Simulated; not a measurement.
# Nudged elastic band run: BF2H3O

The input (input.yaml):

```yaml
crystal:
  periodic: [false, false, false]
  atoms:
    - { symbol: B, position_ang: [0.150341, -0.71964, 0.088073] }
    - { symbol: H, position_ang: [-0.192622, -1.867765, 0.199234] }
    - { symbol: O, position_ang: [1.128939, -0.264059, -0.723356] }
    - { symbol: H, position_ang: [1.579742, -0.943983, -1.253034] }
    - { symbol: F, position_ang: [-0.489365, 0.21958, 0.83529] }
    - { symbol: F, position_ang: [-0.192698, 2.977841, 1.155342] }
    - { symbol: H, position_ang: [-0.271837, 2.048326, 1.023951] }
basis:
  gaussian: { orbitals: def2-SVPD }
hamiltonian:
  xc: blyp
neb:
  order_check: false
  images: 7
  f_tol: 0.05
  max_iterations: 60
  final_atoms:
    - { symbol: B, position_ang: [0.24641892, 0.76323884, -0.48715368] }
    - { symbol: H, position_ang: [-0.37418555, -0.83397224, 2.13437572] }
    - { symbol: O, position_ang: [1.42780103, 0.14616176, -0.74268797] }
    - { symbol: H, position_ang: [1.34789203, -0.68534862, -1.24132827] }
    - { symbol: F, position_ang: [-0.9358307, 0.26349341, -0.90266937] }
    - { symbol: F, position_ang: [0.24157253, 1.91650972, 0.19163365] }
    - { symbol: H, position_ang: [-0.24116825, -0.11978288, 2.37332993] }
  initial_path:
    images:
      - { positions_ang: [[0.150341, -0.71964, 0.088073], [-0.192622, -1.867765, 0.199234], [1.128939, -0.264059, -0.723356], [1.579742, -0.943983, -1.253034], [-0.489365, 0.21958, 0.83529], [-0.192698, 2.977841, 1.155342], [-0.271837, 2.048326, 1.023951]] }
      - { positions_ang: [[0.10890146, -0.5381065, 0.06957351], [-0.09976117, -1.43126085, 0.53352157], [1.12331015, -0.16904806, -0.75077572], [1.53818884, -0.90959112, -1.21643172], [-0.6750448, 0.16816412, 0.50203516], [-0.12612426, 2.60735824, 1.02773769], [-0.15697023, 1.72278416, 1.15983952]] }
      - { positions_ang: [[0.06746192, -0.35657299, 0.05107403], [-0.00690034, -0.99475669, 0.86780913], [1.11768131, -0.07403712, -0.77819545], [1.49663569, -0.87519925, -1.17982945], [-0.86072461, 0.11674824, 0.16878032], [-0.05955052, 2.23687549, 0.90013338], [-0.04210345, 1.39724232, 1.29572803]] }
      - { positions_ang: [[0.02602239, -0.17503949, 0.03257454], [0.08596049, -0.55825254, 1.2020967], [1.11205246, 0.02097382, -0.80561517], [1.45508253, -0.84080737, -1.14322717], [-1.04640441, 0.06533237, -0.16447452], [0.00702322, 1.86639273, 0.77252908], [0.07276332, 1.07170048, 1.43161655]] }
      - { positions_ang: [[-0.01541715, 0.00649401, 0.01407506], [0.17882132, -0.12174839, 1.53638426], [1.10642362, 0.11598476, -0.83303489], [1.41352937, -0.80641549, -1.1066249], [-1.23208422, 0.01391649, -0.49772936], [0.07359696, 1.49590997, 0.64492477], [0.1876301, 0.74615865, 1.56750506]] }
      - { positions_ang: [[0.05004186, 0.19568022, -0.11123213], [0.0405696, -0.29980435, 1.68588212], [1.18676797, 0.12352901, -0.81044816], [1.39712004, -0.77614877, -1.14030074], [-1.15802084, 0.07631072, -0.59896436], [0.11559085, 1.60105991, 0.53160199], [0.08043051, 0.52967326, 1.76896128]] }
      - { positions_ang: [[0.11550088, 0.38486643, -0.23653931], [-0.09768212, -0.47786031, 1.83537999], [1.26711232, 0.13107326, -0.78786143], [1.3807107, -0.74588205, -1.17397658], [-1.08395746, 0.13870495, -0.70019936], [0.15758475, 1.70620985, 0.41827921], [-0.02676907, 0.31318788, 1.97041749]] }
      - { positions_ang: [[0.1809599, 0.57405263, -0.3618465], [-0.23593384, -0.65591627, 1.98487785], [1.34745668, 0.13861751, -0.7652747], [1.36430137, -0.71561534, -1.20765243], [-1.00989408, 0.20109918, -0.80143437], [0.19957864, 1.81135979, 0.30495643], [-0.13396866, 0.0967025, 2.17187371]] }
      - { positions_ang: [[0.24641892, 0.76323884, -0.48715368], [-0.37418555, -0.83397224, 2.13437572], [1.42780103, 0.14616176, -0.74268797], [1.34789203, -0.68534862, -1.24132827], [-0.9358307, 0.26349341, -0.90266937], [0.24157253, 1.91650972, 0.19163365], [-0.24116825, -0.11978288, 2.37332993]] }
```

Command:

```bash
$ dft run input.yaml --threads 2 --pin off --max-ram 3072MiB --backend cpu --events-out ev --progress --plain --runs-dir out
```

Output, in part (warnings, iteration lines, the closing report on the highest movable image, with atoms numbered from 0):

```
NEB end point (image 0): max|allowed force component| = 1.080e-2 eV/Å (the criterion of neb.relax_end_points is 1.000e-2)
NEB end point (image 8): max|allowed force component| = 1.572e-2 eV/Å (the criterion of neb.relax_end_points is 1.000e-2)
NEB iter   1: max|band force component| = 2.848e1 eV/Å  barrier→ = 5.4653 eV  barrier← = 6.3384 eV  Δτ_max = 0.2000 Å  (249 SCF iters)
NEB iter   2: max|band force component| = 4.984e0 eV/Å  barrier→ = 1.5609 eV  barrier← = 2.4340 eV  Δτ_max = 0.2000 Å  (249 SCF iters)
NEB iter   3: max|band force component| = 4.318e0 eV/Å  barrier→ = 1.5754 eV  barrier← = 2.4484 eV  Δτ_max = 0.1001 Å  (252 SCF iters)
NEB iter   4: max|band force component| = 1.655e0 eV/Å  barrier→ = 1.2666 eV  barrier← = 2.1396 eV  Δτ_max = 0.1971 Å  (247 SCF iters)
NEB iter   5: max|band force component| = 7.778e0 eV/Å  barrier→ = 1.4535 eV  barrier← = 2.3265 eV  Δτ_max = 0.1000 Å  (241 SCF iters)
NEB iter   6: max|band force component| = 1.738e0 eV/Å  barrier→ = 1.4112 eV  barrier← = 2.2843 eV  Δτ_max = 0.1990 Å  (232 SCF iters)
NEB iter   7: max|band force component| = 2.212e0 eV/Å  barrier→ = 1.3770 eV  barrier← = 2.2500 eV  Δτ_max = 0.0989 Å  (248 SCF iters)
NEB iter   8: max|band force component| = 1.127e0 eV/Å  barrier→ = 1.3657 eV  barrier← = 2.2387 eV  Δτ_max = 0.0994 Å  (230 SCF iters)
NEB iter   9: max|band force component| = 9.164e-1 eV/Å  barrier→ = 1.2677 eV  barrier← = 2.1407 eV  Δτ_max = 0.0995 Å  (231 SCF iters)
NEB iter  10: max|band force component| = 6.510e-1 eV/Å  barrier→ = 1.2200 eV  barrier← = 2.0930 eV  Δτ_max = 0.1001 Å  (218 SCF iters)
NEB iter  11: max|band force component| = 7.030e-1 eV/Å  barrier→ = 1.1439 eV  barrier← = 2.0169 eV  Δτ_max = 0.0502 Å  (231 SCF iters)
NEB iter  12: max|band force component| = 5.067e-1 eV/Å  barrier→ = 1.1450 eV  barrier← = 2.0180 eV  Δτ_max = 0.1023 Å  (221 SCF iters)
NEB iter  13: max|band force component| = 8.477e-1 eV/Å  barrier→ = 1.1739 eV  barrier← = 2.0469 eV  CI = image 5  Δτ_max = 0.1008 Å  (223 SCF iters)
NEB iter  14: max|band force component| = 6.507e-1 eV/Å  barrier→ = 1.2938 eV  barrier← = 2.1669 eV  CI = image 5  Δτ_max = 0.0998 Å  (227 SCF iters)
NEB iter  15: max|band force component| = 5.954e-1 eV/Å  barrier→ = 1.2855 eV  barrier← = 2.1585 eV  CI = image 5  Δτ_max = 0.0499 Å  (220 SCF iters)
NEB iter  16: max|band force component| = 3.760e-1 eV/Å  barrier→ = 1.2764 eV  barrier← = 2.1494 eV  CI = image 5  Δτ_max = 0.0498 Å  (221 SCF iters)
NEB iter  17: max|band force component| = 2.271e-1 eV/Å  barrier→ = 1.2663 eV  barrier← = 2.1393 eV  CI = image 5  Δτ_max = 0.0499 Å  (222 SCF iters)
NEB iter  18: max|band force component| = 9.068e-2 eV/Å  barrier→ = 1.2610 eV  barrier← = 2.1340 eV  CI = image 5  Δτ_max = 0.0387 Å  (222 SCF iters)
NEB iter  19: max|band force component| = 1.330e-1 eV/Å  barrier→ = 1.2591 eV  barrier← = 2.1321 eV  CI = image 5  Δτ_max = 0.0193 Å  (220 SCF iters)
NEB iter  20: max|band force component| = 1.121e-1 eV/Å  barrier→ = 1.2579 eV  barrier← = 2.1309 eV  CI = image 5  Δτ_max = 0.0193 Å  (216 SCF iters)
NEB iter  21: max|band force component| = 7.971e-2 eV/Å  barrier→ = 1.2575 eV  barrier← = 2.1305 eV  CI = image 5  Δτ_max = 0.0142 Å  (224 SCF iters)
NEB iter  22: max|band force component| = 4.957e-2 eV/Å  barrier→ = 1.2574 eV  barrier← = 2.1304 eV  CI = image 5  Δτ_max = 0.0000 Å  (427 SCF iters)
Total energy: -8201.08163704 eV, -301.3841912683 hartree
Atom 0 at    -0.093643     0.110708    -0.031136 Å, force    -0.014756     0.011123    -0.000014 eV/Å
Atom 1 at     0.018864    -0.400640     1.240497 Å, force     0.002087    -0.003887     0.003339 eV/Å
Atom 2 at     0.830397    -0.322157    -0.934252 Å, force     0.004655    -0.010823    -0.001132 eV/Å
Atom 3 at     1.757293    -0.323556    -0.644923 Å, force     0.005025     0.003407    -0.007233 eV/Å
Atom 4 at    -1.387729     0.185136    -0.380293 Å, force    -0.001405    -0.000017    -0.009691 eV/Å
Atom 5 at     0.359363     1.600932     0.713987 Å, force    -0.002073    -0.009491     0.000756 eV/Å
Atom 6 at     0.227954     0.599877     1.361619 Å, force     0.006466     0.009688     0.013976 eV/Å
Dipole moment:     0.427665    -0.247968     0.345181 e Å
```

The run converged. The profile has 2 maxima (images 5, 7) with wells between them (image 6): this band takes more than one step, which may be the mechanism or a detour left from its start path. Neighbouring images differ by up to 2.0 eV, so the band resolves the path poorly. A vibrational analysis at the climbing image gives one clearly imaginary mode, 1111i cm⁻¹: a first-order saddle point. The orbitals stay closed-shell, which can raise the energy where a bond breaks towards radicals; this wasn't checked here.

Final band (atoms are numbered from 1 in the order of the input):

| image | path coordinate (Å) | energy (kcal/mol) | B1–H2 (Å) | F6–H7 (Å) | B1–F6 (Å) |
| --- | --- | --- | --- | --- | --- |
| 0 | 0.00 | 0.0 | 1.20 | 0.94 | 3.86 |
| 1 | 1.05 | 0.4 | 1.20 | 0.94 | 3.75 |
| 2 | 2.09 | 1.4 | 1.20 | 0.94 | 3.19 |
| 3 | 3.14 | 3.6 | 1.21 | 0.94 | 2.95 |
| 4 | 4.18 | 5.1 | 1.22 | 0.94 | 2.75 |
| 5 | 5.23 | 29.0 | 1.38 | 1.20 | 1.73 |
| 6 | 6.32 | -17.1 | 2.29 | 2.22 | 1.36 |
| 7 | 7.42 | -15.1 | 2.32 | 2.46 | 1.34 |
| 8 | 8.51 | -20.1 | 3.13 | 3.02 | 1.34 |

Time of the run: 3.4 min on 2 threads of Arm Neoverse V2, with other jobs on the host, peak memory 0.11 GiB.
